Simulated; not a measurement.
Reactions of C₃H₆BClO (`C=C(Cl)BOC`).

Computed with an electronic-structure code on PBE0-D4/def2-TZVP structures; ΔE is electronic, products minus reactants. CCSD(T)/CBS is the MP2 limit (def2-TZVPP, def2-QZVPP) plus CCSD(T) − MP2 in def2-TZVPP, frozen cores. This one scheme is used for every species, atoms too. Open shells (•) are unrestricted, without spin–orbit coupling. Spin–orbit coupling would lower the free atoms: a little for B, C, Cl, O. For Br, Ga outer-core shells are correlated without core-valence functions, so the limit isn't a true one: a few kJ/mol of doubt a bond, and 10 to 20 or more in all where bonds break to atoms. Scalar relativity is left out up to krypton. One conformer a species, not always the lowest.

Problem. Order these by ΔE at CCSD(T)/CBS, lowest first. (Best estimate.)
A. `C=C(Cl)BOC` + `BO` → `COBO` + `BC(=C)Cl`
B. `C=C(Cl)BOC` → B• + 3 C• + Cl• + 6 H• + O•
C. `C=C(Cl)BOC` → `BC(=C)Cl` + `C=O`
D. `C=C(Cl)BOC` + H–F → `COBF` + `C=CCl`
E. `C=C(Cl)BOC` + HBr → `COBBr` + `C=CCl`
F. `C=C(Cl)BOC` + `[F][ZnH]` → `CO[BH][ZnH]` + `C=C(F)Cl`
G. `C=C(Cl)BOC` + `[OH][GaH][Cl]` → `BC(=C)Cl` + `C[O][Ga]([OH])[Cl]`
H. `C=C(Cl)BOC` → `C=CB(Cl)CO`

Solution. D (-27.7 kcal/mol), E (-13.5 kcal/mol), H (-0.3 kcal/mol), A (+2.4 kcal/mol), G (+25.5 kcal/mol), F (+55.1 kcal/mol), C (+61.6 kcal/mol), B (+1152.4 kcal/mol).

Largest T1 diagnostic: 0.018, for `[F][ZnH]`.

Wall-clock times of runs on species here (2 to 12 atoms): PBE0-D4/def2-TZVPP single point (16 runs), 0.15 to 4.4 s each; PBE0-D4/def2-TZVP vibrational analysis (13 runs), 1.2 s to 1.7 min each. They ran on 2 to 4 threads of various AMD EPYC, Arm Neoverse and Intel Xeon processors (where recorded). Some hosts were shared with other jobs. The program was a development build.
